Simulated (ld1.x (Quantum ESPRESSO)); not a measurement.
**PBE PAW dataset for Bi, scalar-relativistic all-electron reference.**

The input file (ld1.x (Quantum ESPRESSO) 7.5):

```
&input
   title='Bi', zed=83., rel=1, dft='PBE', iswitch=3,
   config='[Xe] 4f14 5d10 6s1.75 6p3.25',
   nld=2, rlderiv=2.60, eminld=-3.0, emaxld=5.0, deld=0.02
 /
 &inputp
   pseudotype=3, lpaw=.true., tm=.true., lloc=-1, rcloc=1.30,
   nlcc=.true., new_core_ps=.true., rcore=1.50,
   which_augfun='BESSEL', rmatch_augfun=1.50,
   file_pseudopw='Bi.UPF', file_wfcaegen='ae.wfc', file_wfcncgen='nc.wfc', file_beta='beta', file_chi='chi', file_wfcusgen='us.wfc'
 /
4
6S  1  0   1.75   0.00  1.35  1.55  0.0
6S  1  0   0.00   1.40  1.35  1.55  0.0
6P  2  1   3.25   0.00  2.25  2.40  0.0
6P  2  1   0.00   0.05  2.25  2.40  0.0
 &test
   configts(1)='6s1.75 6p3.25'
 /
```

Command:

```bash
ld1.x < Bi.in > Bi.out
```

The program printed (shortened: banner, matrices, multipoles, cross overlaps and the repeated all-electron block are left out):

```
[... start of the log left out ...]
     s(5S/5S) =  1.000000  <r> =   0.8308  <r2> =    0.7730  r(max) =   0.7739
     s(5P/5P) =  1.000000  <r> =   0.9480  <r2> =    1.0127  r(max) =   0.8553
     s(4D/4D) =  1.000000  <r> =   0.4225  <r2> =    0.2059  r(max) =   0.3795
     s(4F/4F) =  1.000000  <r> =   0.4410  <r2> =    0.2321  r(max) =   0.3434
     s(5D/5D) =  1.000000  <r> =   1.2332  <r2> =    1.7612  r(max) =   1.0316
     s(6S/6S) =  1.000000  <r> =   2.1657  <r2> =    5.3117  r(max) =   1.8564
     s(6P/6P) =  1.000000  <r> =   3.0337  <r2> =   10.6723  r(max) =   2.4441

     ------------------------ End of All-electron run ------------------------

     --------------------- Generating PAW atomic setup --------------------

      Generating local potential from pseudized AE potential:
      Matching radius rcloc =   1.3000

      Local pseudo, rcloc= 1.292 Estimated cut-off energy=    15.09 Ry

      Computing core charge for nlcc:

       r > 1.50 : true rho core
      Core charge pseudized with two Bessel functions
      Integrated core pseudo-charge :  22.82
      Wfc-us  6S rcutus= 1.539  Estimated cut-off energy=    49.99 Ry
      Wfc-us  6S rcutus= 1.539  Estimated cut-off energy=    19.25 Ry
      Wfc-us  6P rcutus= 2.414  Estimated cut-off energy=    12.81 Ry
      Wfc-us  6P rcutus= 2.414  Estimated cut-off energy=    13.42 Ry

     Required augmentation: BESSEL   radius:    1.500000
     Suggested rho cutoff for augmentation:  24.18 Ry

 %%%%%%%%%%%%%%%%%%%%%%%%%%%%%%%%%%%%%%%%%%%%%%%%%%%%%%%%%%%%%%%%%%%%%%%%%%%%%%
     Error in routine new_paw_hamiltonian (1):
     negative rho
 %%%%%%%%%%%%%%%%%%%%%%%%%%%%%%%%%%%%%%%%%%%%%%%%%%%%%%%%%%%%%%%%%%%%%%%%%%%%%%

     stopping ...
```

The run stopped because the spherical valence density built from the smooth waves and the augmentation charge turned negative at some radius.

The run took about 0.19 s on one core of a shared server CPU.
